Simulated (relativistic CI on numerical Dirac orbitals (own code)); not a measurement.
# Ts²⁷⁺: q coefficients and field-shift factors

Computed by Dirac-Coulomb-Breit CI, separate exchange-only KLI orbitals for each configuration, derivatives by finite differences, unscaled Slater integrals, QED left out (own radial code, finite nucleus).

CI space (outside the closed core [Xe] 4f14 5d10 6p6): 5f4 6s2, 5f6, 5f5 6s, 5f3 6s2 7s, 5f2 6s2 7s2. Levels of other configurations are missing.

With x = (α/α₀)² − 1 an excitation energy changes as ω = ω₀ + qx; K = 2q/ω₀ is the relative enhancement. Terms are leading LS components, so labels can repeat. The field-shift factor is F = δν/δ⟨r²⟩ for the transition from the lowest level.

Lowest level 5f4 6s2 5I_4.

```
       Level  ω₀ (cm⁻¹)  q (cm⁻¹)       K  F (GHz/fm²)
5f4 6s2 3F_2    24759.0     -3720  -0.301         1.82
5f4 6s2 5I_5    73344.2     77060     2.1           62
5f4 6s2 3P_0    75959.9     17370   0.457         -149
5f4 6s2 5I_4    88063.1     71740    1.63         64.1
5f4 6s2 5F_1    92650.9     73710    1.59         68.8
5f4 6s2 3K_6    96173.2     79120    1.65         72.1
5f4 6s2 3G_3   100529.4     73720    1.47         65.2
5f4 6s2 3L_7   100990.5     74630    1.48         73.2
5f4 6s2 5G_2   101868.4     73250    1.44         68.5
5f4 6s2 3M_8   104261.6     72450    1.39         72.2
5f4 6s2 5G_3   104989.5     74860    1.43         60.1
5f4 6s2 3P_2   111263.2     77450    1.39         61.6
5f4 6s2 3G_5   121507.4     76000    1.25         70.7
```

At this charge transitions that keep the count of f electrons are usually good to a few per cent. Terms inside the open d or f shell come out 10 to 20 % too wide with unscaled integrals. Levels that differ in their count of f electrons can be misplaced by several ten thousand cm⁻¹, since the correlation energy of f electrons is missing or only estimated; rates across such gaps can be off by orders of magnitude.
